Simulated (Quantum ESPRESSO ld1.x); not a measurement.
Q: The mean radii <r> (bohr) of the occupied orbitals of an atom or ion are listed with their occupations. Calculated with ld1.x of Quantum ESPRESSO 7.5: scalar-relativistic Kohn-Sham, relativistic LDA (MacDonald-Vosko exchange, VWN5 correlation), spin-unpolarised, spherical densities, point nucleus.

orbital  occ.      <r>
1s          2  0.01370
2s          2  0.05714
2p          6  0.05309
3s          2   0.1404
3p          6   0.1420
4s          2   0.2667

Name the element and its charge.

A: Z = 92, uranium, charge +72: U72+ in [Ar] 4s2. The 1s radius gives Z: for a bare nucleus <r> = (2 gamma + 1)/(2Z) with gamma = sqrt(1 - (Z/c)^2), 0.01349 bohr for Z = 92, and screening makes it slightly larger (0.01370 here). The occupations add up to 20, and the charge is Z minus that.

Time and hardware: the calculation behind this took 1.3 s on one thread (processor not recorded).
